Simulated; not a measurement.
Species: Pu4+. Configuration: [Xe] 4f14 5d10 5f4 6s1.5 6p6 6f0.5 (fractional occupations, a model configuration). Calculated with a radial shooting solver on a logarithmic mesh with Libxc functionals: scalar-relativistic Kohn-Sham, exchange-only LDA, spin-polarised, spherical densities, finite nucleus; open shells are filled with parallel spins first (spin-orbit coupling, left out, can overturn this in heavy ions); Fermi nuclear charge, rms radius 5.8948 fm.

Local quantities along the radius. ELF = 1/(1 + alpha^2) is the electron localisation function; alpha = (tau - tau_W)/tau_unif compares the Pauli kinetic energy density with that of the uniform gas (summed over spins); r v_xc is r times the local exchange-correlation potential of spin up (hartree bohr); 4 pi r^2 rho is in e/bohr. tau is taken from the large components.

r (bohr),ELF,alpha,r v_xc,4 pi r^2 rho
0.0005353,1.000,0.01651,-0.07585,10.72
0.0007372,1.000,0.01830,-0.09750,16.55
0.001015,1.000,0.02094,-0.1246,25.10
0.001398,0.999,0.02491,-0.1582,37.25
0.001925,0.999,0.03121,-0.1988,53.72
0.002652,0.998,0.04180,-0.2467,74.51
0.003651,0.996,0.06106,-0.3008,98.05
0.005029,0.990,0.09973,-0.3582,120.2
0.006925,0.966,0.1866,-0.4137,134.5
0.009537,0.862,0.4005,-0.4610,135.2
0.01313,0.560,0.8870,-0.4995,124.9
0.01809,0.339,1.397,-0.5493,120.6
0.02491,0.467,1.068,-0.6454,142.1
0.0343,0.713,0.6340,-0.7739,177.8
0.04723,0.692,0.6667,-0.8658,180.8
0.06505,0.391,1.247,-0.9068,150.9
0.08887,0.467,1.068,-1.025,159.5
0.1224,0.705,0.6475,-1.183,177.8
0.1685,0.415,1.186,-1.179,127.1
0.2321,0.454,1.098,-1.281,118.2
0.3196,0.715,0.6313,-1.441,122.8
0.4402,0.391,1.249,-1.288,63.71
0.6061,0.492,1.016,-1.268,42.67
0.8347,0.599,0.8179,-1.305,31.34
1.15,0.388,1.255,-1.210,16.16
1.583,0.578,0.8544,-1.107,9.064
2.18,0.435,1.140,-0.8418,3.043
3.002,0.020,6.988,-0.5396,0.4964
4.135,0.009,10.44,-0.4609,0.1603
5.694,0.004,15.87,-0.3579,0.05300
7.841,0.000,66.06,-0.1752,0.004509

On this mesh the ELF has minima near r = 0.018, 0.076, 0.20, 0.52, 1.1 bohr, which separate the shells, and maxima near 0.040 (0.74), 0.12 (0.70), 0.32 (0.72), 0.71 (0.64), 1.9 (0.59).

Time and hardware: the run behind this took 0.42 s (wall time) on one thread (processor not recorded).
